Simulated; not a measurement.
## A rate constant, worked out

An elementary step of BNH2BrCl, closed shell (BNH₂BrCl ([NH2][B]([Cl])[Br]) → BNHCl ([NH][B][Cl]) + HBr; B–Br, N–H broken or loosened, Br–H formed or tightened). The start structure is the reactant molecule, and the electronic barrier above it is 3.021 eV by CCSD(T) at an estimated basis limit (MP2 extrapolated from triple and quadruple zeta, plus CCSD(T) − MP2 in triple zeta). Basis: def2-TZVPP and def2-QZVPP; cores frozen in the correlated methods. Filled d shells of the heavier atoms are correlated. The def2 sets are not built for correlating such inner shells, so the correlated values are less sure here. Extrapolation: Hartree–Fock as exp(−7.88 √X), correlation as X^−2.97. Harmonic wavenumbers at PBE0-D4/def2-TZVP, in cm⁻¹:

Start: 215, 292, 456, 492, 544, 575, 763, 1069, 1367, 1621, 3622, 3728.

Saddle: 959i, 75, 343, 366, 400, 459, 698, 749, 834, 1407, 1826, 3699.

**Question.** Work out the transition-state-theory rate constant at 500 K from these numbers alone (harmonic vibrations; rotation, path degeneracy and anharmonicity left out), and the Wigner tunnelling factor. Use 1 cm⁻¹ = 1.2398 × 10⁻⁴ eV and k_B = 8.617 × 10⁻⁵ eV/K.

**Answer.** Zero-point energies, half the sums: start 14744/2 cm⁻¹ = 0.9140 eV; saddle, real modes only, 10856/2 cm⁻¹ = 0.6730 eV.
Barrier with zero-point energy: 3.021 + 0.6730 − 0.9140 = 2.7800 eV.
k_BT = 0.04309 eV, so the barrier is 64.52 k_BT.
Vibrational partition functions from the zero-point level, ln q = −Σ ln(1 − exp(−hν/k_BT)): start 2.571, saddle 3.611.
k = (k_BT/h) exp(ln q‡ − ln q) exp(−E0/k_BT), with log₁₀(k_BT/h in s⁻¹) = 13.02: log₁₀ k = 13.02 + (1.040 − 64.52)/2.3026 = -14.55, so k ≈ 3 × 10^(-15) s⁻¹.
Wigner factor: 1 + (hν‡/k_BT)²/24 = 1 + (2.76)²/24 = 1.32. A change of 1 kcal/mol (0.043 eV) in the barrier would change k by a factor of 2.7 at this temperature.

T1 diagnostic: at most 0.013.

Labels in which every atom is bracketed show which atoms are joined, not bond orders.

For scale, one of the runs: CCSD(T)/def2-TZVPP, 180 basis functions, launched by `dft run in.yaml --threads 4 --pin off --events-out ev --progress --plain --max-ram 9574MiB`. Hardware: 4 CPU threads of an Arm Neoverse V1, shared host. Wall time 43 s; peak host memory 1.8 GiB.
